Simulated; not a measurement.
Q: Charge is removed step by step from the 6p3/2 level of neutral protactinium, starting from [Hg] 5f2 6p(1/2: 2, 3/2: 4) 6d1 7s2. Level of theory: Dirac Kohn-Sham, PBE, spin-unpolarised, spherical densities, point nucleus; open shells fill j = l - 1/2 first (a radial shooting solver on a logarithmic mesh with Libxc functionals). At the starting occupation the eigenvalue is -20.142 eV. Estimate the energy to remove one whole electron from this level, the eigenvalue at the end, and how far E(n) bends from a straight line.

A: Delta-SCF 24.350 eV; final eigenvalue -28.811 eV; the deviation from the straight line is -1.087 eV at 0.5 electron removed, the largest on the grid computed. Slater's transition state (half an electron removed) gives 24.287 eV. Integrating minus the eigenvalue over the occupation (Janak's theorem) gives 24.350 eV. The mean slope of the eigenvalue, de/dn, is 8.67 eV per electron.

Timing: 9 timed runs behind this took 0.3 to 0.32 s of wall time each (median 0.31 s), on one thread (processor not recorded).
